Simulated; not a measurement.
The numbers below are computed, except where a source is named.
Task: Valence configurations of Rf II (all share [Rn]). Level of theory: scalar-relativistic Kohn-Sham, PBE, spin-polarised, spherical densities, point nucleus; open shells are filled with parallel spins first (spin-orbit coupling, left out, can overturn this in heavy ions) (a radial shooting solver on a logarithmic mesh with Libxc functionals). Order these by energy: 5f14 6d2 7s1; 5f12 6d4 7s1; 5f12 6d3 7s2; 5f13.5 6d1 7s2 7p0.5; 5f12 6d1 7s2 7p2; 5f12 6d2 7s2 7p1; 5f14 6d1 7s1 7p1; 5f14 6d1 7p2; 5f14 7s2 7p1; 5f14 6d1 7s2.

Result: From the lowest, in eV above it: 5f14 6d1 7s2 0.000; 5f14 6d2 7s1 2.072; 5f14 7s2 7p1 3.575; 5f14 6d1 7s1 7p1 5.299; 5f13.5 6d1 7s2 7p0.5 10.537; 5f14 6d1 7p2 11.990; 5f12 6d4 7s1 38.928; 5f12 6d3 7s2 39.222; 5f12 6d2 7s2 7p1 45.426; 5f12 6d1 7s2 7p2 52.750. NIST lists [Rn] 5f14 6d1 7s2 as the ground configuration; this level of theory agrees among the configurations tried. The energies are those of spherical high-spin densities, not of single terms.

Timing: 10 timed runs behind this took 0.4 to 0.42 s of wall time each (median 0.41 s), on one thread of Arm Neoverse V2. The hosts were shared, so the times are rough.
